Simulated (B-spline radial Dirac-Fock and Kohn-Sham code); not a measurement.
Method: relaxed Dirac-Fock hole states (ΔSCF) with Breit and QED corrections and a finite nucleus. Computed with an atomic code on a B-spline grid. Free atoms and ions in their tabulated ground configurations, energies from the vacuum level.

**Question.** Order these levels by binding energy, lowest first.
A. Re⁴⁺ 3p3/2
B. At⁵⁺ 3s
C. Cf²⁺ 3d5/2
D. Hg⁷⁺ 3p1/2
E. Mo⁵⁺ 2p3/2
F. Pd⁵⁺ 2p3/2

**Answer.** A (2430.2 eV), E (2602.8 eV), F (3267.7 eV), D (3405.8 eV), C (4268.7 eV), B (4385.6 eV).
